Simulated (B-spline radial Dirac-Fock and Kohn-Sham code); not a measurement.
X-ray scattering factor of Po³⁴⁺

System: polonium as Po³⁴⁺, configuration 1s2 2s2 2p6 3s2 3p6 3d10 4s2 4p6 4d10 4f4.

Level of theory: Dirac-Fock orbitals of the configuration average with a finite nucleus; a radial finite-basis atomic code. f₀ is the Fourier transform of the spherical electron density, S the Waller-Hartree incoherent function, and s = sin θ/λ.

```csv
s (Å⁻¹),f₀,S
0,50.000,0.000
0.1,49.706,0.225
0.12,49.578,0.322
0.15,49.342,0.501
0.18,49.057,0.717
0.22,48.602,1.059
0.27,47.917,1.570
0.33,46.938,2.291
0.41,45.395,3.407
0.5,43.392,4.821
0.61,40.664,6.691
0.75,36.958,9.151
0.92,32.457,12.071
1.13,27.409,15.415
1.38,22.610,18.980
1.69,18.548,22.866
2.07,15.554,26.895
2.54,13.114,30.798
3.11,10.558,34.260
3.81,7.919,37.332
4.67,5.910,40.090
5.73,4.752,42.550
7.02,3.929,44.635
```

f₀ starts at the number of electrons, 50, and has fallen to half at s ≈ 1.26 Å⁻¹. The sum of ⟨r²⟩ over the electrons is 4.006 bohr².

Values without a named source are computed, but for edge energies of neutral atoms, which are taken from tables.
